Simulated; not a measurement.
Values are calculated unless marked as measured or tabulated.
Species: Ac74+. Configuration: [Ne] 3s2 3p2 4p1 (not the ground configuration). Code: a radial shooting solver on a logarithmic mesh with Libxc functionals. Model: scalar-relativistic Kohn-Sham, PBE, spin-polarised, spherical densities, point nucleus; open shells are filled with parallel spins first (spin-orbit coupling, left out, can overturn this in heavy ions).

Normalised radial functions P(r) = r R(r), r in bohr:

```
   r/bohr * 2p down, o 4p up (the largest magnitude, 4.14, reaches the edge; | marks zero, & curves that meet)
 0.001611                             &
 0.002031                             o*
 0.002562                             o*
  0.00323                             |o*
 0.004074                             |o*
 0.005179                             |o *
 0.006531                             | o *
 0.008237                             | o   *
  0.01039                             |  o    *
   0.0131                             |   o      *
  0.01652                             |    o         *
  0.02083                             |     o            *
  0.02628                             |      o               *
  0.03314                             |      o                  *
  0.04212                             |     o                    *
  0.05312                             | o                       *
    0.067                           o |                     *
  0.08449                      o      |               *
   0.1066                   o         |         *
   0.1344                      o      |    *
   0.1695                             o *
   0.2137                             *         o
   0.2695                             *              o
   0.3426                             *           o
   0.4321                             *     o
   0.5449                             * o
   0.6872                             &
   0.8667                             &
```

2p down: eigenvalue -23187 eV, 0 radial nodes, <r> = 0.0549 bohr, 90 % of the charge inside 0.0894 bohr. 4p up: eigenvalue -5254.0 eV, 2 radial nodes at r = 0.0605, 0.168 bohr, <r> = 0.277 bohr, 90 % of the charge inside 0.394 bohr.

Timing: the calculation behind this took 0.22 s on one thread (processor not recorded).
